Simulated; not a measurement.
Task: Species: the protactinium ion Pa4+. Configuration: [Rn] 5f1 (the NIST ground configuration). Calculated with a radial shooting solver on a logarithmic mesh with Libxc functionals: non-relativistic Kohn-Sham, LDA (Slater exchange, Perdew-Wang correlation), spin-unpolarised, spherical densities, point nucleus; relativity is left out, which matters for an element this heavy. Some entries of the table are withheld. Estimate them.

orbital,occ.,eigenvalue (eV),<1/r> (bohr^-1),<r> (bohr)
1s,2,-98172.12,90.40,0.01663
2s,2,-17015.55,21.42,0.06961
2p,6,-16460.36,21.48,0.05870
3s,2,-4297.100,8.423,0.1735
3p,6,-4025.494,8.390,0.1646
3d,10,(1),8.340,0.1427
4s,2,-1102.175,3.801,0.3714
4p,6,(2),3.725,0.3710
4d,10,-744.8568,3.574,0.3678
4f,14,-423.0672,3.331,0.3560
5s,2,-268.9071,1.759,0.7696
5p,6,-221.0793,1.670,0.8034
5d,10,-137.7533,1.469,0.8964
6s,2,-69.6242,0.7802,1.659
6p,6,-55.3767,0.7046,1.824
5f,1,-44.9879,1.024,1.268

Result: 
(1) 3d eigenvalue (eV): -3516.508
(2) 4p eigenvalue (eV): -977.5028

Cost: the calculation behind this took 0.12 s of wall time on one thread (processor not recorded).
